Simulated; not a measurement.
Neutral dysprosium, 66 electrons, occupied as [Xe] 4f10 6s2 (the NIST ground configuration).

Calculated with a radial shooting solver on a logarithmic mesh with Libxc functionals: scalar-relativistic Kohn-Sham, PBE, spin-polarised, spherical densities, finite nucleus; open shells are filled with parallel spins first (spin-orbit coupling, left out, can overturn this in heavy ions); Fermi nuclear charge, rms radius 5.2218 fm.

Energy parts (eV):
total: -330789.32
kinetic: 356809.98
electron-nucleus: -809467.35
Hartree: 129027.52
exchange-correlation: -7159.48

Orbitals (lengths in bohr, moments of r in powers of bohr; <r^-3> diverges for s and p1/2; r(max) is where P^2 peaks):
[
 {"orbital": "1s up", "occ.": "1", "eigenvalue (eV)": "-53650.41", "<1/r>": "74.55", "r(max)": "0.01338", "<r^-3>": "-"},
 {"orbital": "1s down", "occ.": "1", "eigenvalue (eV)": "-53650.41", "<1/r>": "74.55", "r(max)": "0.01338", "<r^-3>": "-"},
 {"orbital": "2s up", "occ.": "1", "eigenvalue (eV)": "-8934.180", "<1/r>": "17.33", "r(max)": "0.07604", "<r^-3>": "-"},
 {"orbital": "2s down", "occ.": "1", "eigenvalue (eV)": "-8934.147", "<1/r>": "17.33", "r(max)": "0.07604", "<r^-3>": "-"},
 {"orbital": "2p up", "occ.": "3", "eigenvalue (eV)": "-7927.973", "<1/r>": "16.09", "r(max)": "0.06168", "<r^-3>": "12810"},
 {"orbital": "2p down", "occ.": "3", "eigenvalue (eV)": "-7927.949", "<1/r>": "16.09", "r(max)": "0.06168", "<r^-3>": "12810"},
 {"orbital": "3s up", "occ.": "1", "eigenvalue (eV)": "-1989.191", "<1/r>": "6.374", "r(max)": "0.2155", "<r^-3>": "-"},
 {"orbital": "3s down", "occ.": "1", "eigenvalue (eV)": "-1987.631", "<1/r>": "6.378", "r(max)": "0.2154", "<r^-3>": "-"},
 {"orbital": "3p up", "occ.": "3", "eigenvalue (eV)": "-1680.204", "<1/r>": "5.975", "r(max)": "0.2117", "<r^-3>": "2722"},
 {"orbital": "3p down", "occ.": "3", "eigenvalue (eV)": "-1678.650", "<1/r>": "5.978", "r(max)": "0.2116", "<r^-3>": "2726"},
 {"orbital": "3d up", "occ.": "5", "eigenvalue (eV)": "-1282.518", "<1/r>": "5.667", "r(max)": "0.1730", "<r^-3>": "364.4"},
 {"orbital": "3d down", "occ.": "5", "eigenvalue (eV)": "-1281.331", "<1/r>": "5.670", "r(max)": "0.1729", "<r^-3>": "365.0"},
 {"orbital": "4s up", "occ.": "1", "eigenvalue (eV)": "-394.7651", "<1/r>": "2.688", "r(max)": "0.4941", "<r^-3>": "-"},
 {"orbital": "4s down", "occ.": "1", "eigenvalue (eV)": "-391.3017", "<1/r>": "2.687", "r(max)": "0.4940", "<r^-3>": "-"},
 {"orbital": "4p up", "occ.": "3", "eigenvalue (eV)": "-293.0285", "<1/r>": "2.465", "r(max)": "0.5160", "<r^-3>": "610.4"},
 {"orbital": "4p down", "occ.": "3", "eigenvalue (eV)": "-289.6026", "<1/r>": "2.464", "r(max)": "0.5159", "<r^-3>": "609.6"},
 {"orbital": "4d up", "occ.": "5", "eigenvalue (eV)": "-154.4342", "<1/r>": "2.173", "r(max)": "0.5346", "<r^-3>": "68.39"},
 {"orbital": "4d down", "occ.": "5", "eigenvalue (eV)": "-151.0521", "<1/r>": "2.171", "r(max)": "0.5345", "<r^-3>": "68.21"},
 {"orbital": "5s up", "occ.": "1", "eigenvalue (eV)": "-49.6865", "<1/r>": "1.022", "r(max)": "1.155", "<r^-3>": "-"},
 {"orbital": "5s down", "occ.": "1", "eigenvalue (eV)": "-47.9586", "<1/r>": "1.011", "r(max)": "1.163", "<r^-3>": "-"},
 {"orbital": "5p up", "occ.": "3", "eigenvalue (eV)": "-25.9200", "<1/r>": "0.8497", "r(max)": "1.319", "<r^-3>": "77.66"},
 {"orbital": "5p down", "occ.": "3", "eigenvalue (eV)": "-24.6836", "<1/r>": "0.8359", "r(max)": "1.332", "<r^-3>": "74.34"},
 {"orbital": "4f up", "occ.": "7", "eigenvalue (eV)": "-4.3690", "<1/r>": "1.567", "r(max)": "0.5383", "<r^-3>": "9.105"},
 {"orbital": "6s up", "occ.": "1", "eigenvalue (eV)": "-3.8045", "<1/r>": "0.3067", "r(max)": "3.441", "<r^-3>": "-"},
 {"orbital": "6s down", "occ.": "1", "eigenvalue (eV)": "-3.6924", "<1/r>": "0.3014", "r(max)": "3.504", "<r^-3>": "-"},
 {"orbital": "4f down", "occ.": "3", "eigenvalue (eV)": "-1.4517", "<1/r>": "1.523", "r(max)": "0.5403", "<r^-3>": "8.709"}
]

The highest occupied level is 4f down at -1.452 eV. Spin moment in Bohr magnetons: 4.

Run on one thread of a shared host, so times are rough (Arm Neoverse V2): 0.28 s of CPU time, 0.28 s wall, 17 iterations on 2440 mesh points.
